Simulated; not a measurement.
Isolated molecules relaxed with PBE0-D4/def2-TZVP; ΔE leaves out vibrations. CBS: MP2 limit from def2 TZ/QZ plus the TZ coupled-cluster correction, frozen cores. This one scheme is used for every species. DFT in def2-TZVPP. B3LYP here is the variant with VWN-RPA as its local correlation; programs differ in this. HSE06 is defined as in plane-wave codes. One conformer a species, not always the lowest.

`C=C([SiH3])BN` + H₂O → `C=C(O)[SiH3]` + `BN`  (formal hydrolysis of a C–B bond)

```
             level  ΔE (kJ/mol)  difference from CCSD(T)/CBS
       LDA (SPW92)         72.7                        -20.7
         revPBE-D4         80.5                        -12.9
           BLYP-D4         75.9                        -17.5
         r2SCAN-D4         79.4                        -14.0
            B97M-V         84.2                         -9.2
           PBE0-D4         83.5                         -9.9
          B3LYP-D4         80.1                        -13.3
        r2SCANh-D4         81.6                        -11.8
        r2SCAN0-D4         84.5                         -8.9
          HSE06-D4         83.4                        -10.0
          BHLYP-D4         84.8                         -8.6
      CAM-B3LYP-D4         77.0                        -16.4
           ωB97X-V         77.9                        -15.5
           ωB97M-V         82.2                        -11.2
            B2PLYP         80.5                        -12.9
          PBE-QIDH         88.4                         -5.0
               PBE         72.2                        -21.2
            revPBE         70.3                        -23.1
              BLYP         65.7                        -27.7
            r2SCAN         77.8                        -15.6
              PBE0         78.8                        -14.6
             B3LYP         71.8                        -21.6
           r2SCANh         79.8                        -13.6
           r2SCAN0         82.6                        -10.8
             HSE06         78.9                        -14.5
             BHLYP         77.6                        -15.8
         CAM-B3LYP         71.9                        -21.5
           LC-ωPBE         76.9                        -16.5
RPA@PBE/def2-TZVPP         83.2                        -10.2
  CCSD(T)/def2-SVP         75.0                        -18.4
     HF/def2-TZVPP         78.3                        -15.1
    MP2/def2-TZVPP         96.2                          2.8
SCS-MP2/def2-TZVPP         89.3                         -4.1
   CCSD/def2-TZVPP         88.8                         -4.6
CCSD(T)/def2-TZVPP         89.5                         -3.9
     HF/def2-QZVPP         78.5                        -14.9
    MP2/def2-QZVPP         98.6                          5.2
SCS-MP2/def2-QZVPP         91.8                         -1.6
      HF/CBS(def2)         78.5                        -14.9
     MP2/CBS(def2)        100.2                          6.8
       CCSD(T)/CBS         93.4                            0
```

Largest T1 diagnostic among the species: 0.013.

In def2-TZVPP, CCSD(T) changes the Hartree–Fock value by +11.2 kJ/mol (the triples alone add +0.7 kJ/mol) and MP2 changes it by +18.0 kJ/mol. From PBE to PBE0 (25 % exact exchange), in def2-TZVPP and without D4, ΔE moves by +6.5 kJ/mol. At CCSD(T), def2-SVP lies −18.5 kJ/mol from the extrapolated value and def2-TZVPP −4.0 kJ/mol.

CCSD(T)/CBS has its own doubt, a few kJ/mol and more with outer-core shells, so smaller differences from it don't rank the levels.

Wall-clock times of runs on species here (3 to 13 atoms): HSE06-D4/def2-TZVPP single point, 0.65 s on 2 threads; PBE0-D4/def2-TZVPP single point (4 runs), 0.2 to 3.3 s each on 2 to 4 threads; B3LYP-D4/def2-TZVPP single point (4 runs), 0.25 to 5.5 s each on 2 to 4 threads; r2SCANh-D4/def2-TZVPP single point (4 runs), 0.4 to 6 s each on 2 to 4 threads; CCSD(T)/def2-QZVPP single point (2 runs), 1.4 to 18 s each on 2 threads; PBE0-D4/def2-TZVP vibrational analysis (4 runs), 0.8 s to 3.3 min each on 2 to 4 threads. They ran on Arm Neoverse V1 or Arm Neoverse V2 (where recorded). Some hosts were shared with other jobs. The program was a development build.
